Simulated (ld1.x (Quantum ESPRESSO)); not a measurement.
Plane-wave convergence, TM potential for radium

```json
{
 "Element": "radium (Ra)",
 "Generator": "ld1.x (Quantum ESPRESSO) 7.5",
 "Type": "norm-conserving Troullier–Martins (Kleinman–Bylander form)",
 "Functional": "LDA (PZ)",
 "Relativity": "scalar-relativistic",
 "Frozen core": "[Xe] 4f14 5d10",
 "Valence charge": "10",
 "Reference configuration": "6s2 6p6 6d0 7s2 7p0",
 "Partial waves": "6s (bound): rc 1.75 bohr; 6d (bound, empty): rc 3.70 bohr; 6p (bound): rc 2.00 bohr",
 "Local potential": "the p channel",
 "Core correction": "a·sin(br)/r model core inside 1.35 bohr"
}
```

Occupied shells without a wave of their own: 7s. They enter only through the test configuration that unscreens the potential, and ld1.x also counts them in the model core charge.

The pseudo-atom Hamiltonian at the reference potential is diagonalised in spherical Bessel functions j_l(qr) that vanish at 20 bohr, with q² up to the cutoff. All-electron valence levels (Ry): 6s -2.5859, 7s -0.2517, 6d -0.1056, 6p -1.2276, 7p -0.0777.

**Question.** How do the lowest levels (Ry) of each channel move with the cutoff, and are there ghosts?

**Answer.**

```csv
cutoff (Ry),s #1,s #2,d #1,p #1,p #2,f #1,f #2,Σ f·Δε (mRy)
8,-2.3333,-0.2222,-0.1055,-1.1578,-0.0726,0.0858,0.1848,990.3
12,-2.5093,-0.2442,-0.1056,-1.1906,-0.0748,0.0858,0.1847,397.1
21,-2.5559,-0.2520,-0.1056,-1.2248,-0.0779,0.0858,0.1847,82.9
30,-2.5681,-0.2531,-0.1056,-1.2257,-0.0780,0.0858,0.1847,51.1
45,-2.5845,-0.2550,-0.1056,-1.2275,-0.0781,0.0858,0.1847,3.9
55,-2.5848,-0.2551,-0.1056,-1.2275,-0.0781,0.0858,0.1847,3.0
80,-2.5858,-0.2552,-0.1056,-1.2276,-0.0781,0.0858,0.1847,0.3
100,-2.5859,-0.2552,-0.1056,-1.2276,-0.0781,0.0858,0.1847,0.1
400,-2.5859,-0.2552,-0.1056,-1.2276,-0.0781,0.0858,0.1847,0.0
```

Result: no extra level below or beside the all-electron valence levels (s, d, p, f tested); 10 mRy is reached at 40 Ry and 1 mRy at 80 Ry.

ld1.x takes every shell without a wave as core, so the model core holds the 7s electrons as well and exchange and correlation see them twice. This cancels in the reference configuration, but the file is broken for other ones, and its errors say nothing about a proper core correction. 1 of 9 tests not solved or not reliable.

The calculation behind this needed 3 s (wall time) on one thread (processor not recorded).
